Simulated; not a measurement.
Valence configurations of Cn I (all share [Rn]). All-electron calculation, scalar-relativistic Kohn-Sham, PBEsol, spin-polarised, spherical densities, finite nucleus; open shells are filled with parallel spins first (spin-orbit coupling, left out, can overturn this in heavy ions); Fermi nuclear charge, rms radius 6.07 fm (estimated from 0.836 A^(1/3) + 0.57 fm). Program: a radial shooting solver on a logarithmic mesh with Libxc functionals. Order these by energy: 5f14 6d10 7s1.5 7p0.5; 5f13 6d10 7s2 7p1; 5f14 6d10 7s2; 5f14 6d8 7s2 7p2; 5f13 6d10 7s1 7p2; 5f14 6d10 7s1 7p1; 5f14 6d9 7s2 7p1; 5f12 6d10 7s2 7p2.

Answer. From the lowest, in eV above it: 5f14 6d10 7s2 0.000; 5f14 6d10 7s1.5 7p0.5 4.239; 5f14 6d9 7s2 7p1 8.131; 5f14 6d10 7s1 7p1 8.441; 5f14 6d8 7s2 7p2 17.787; 5f13 6d10 7s2 7p1 76.325; 5f13 6d10 7s1 7p2 85.733; 5f12 6d10 7s2 7p2 161.89. A standard periodic table (an extrapolation for this element) lists [Rn] 5f14 6d10 7s2 as the ground configuration; this level of theory agrees among the configurations tried. The energies are those of spherical high-spin densities, not of single terms.

Cost: 8 timed runs behind this took 0.32 to 0.34 s of wall time each (median 0.34 s), on one thread (processor not recorded).
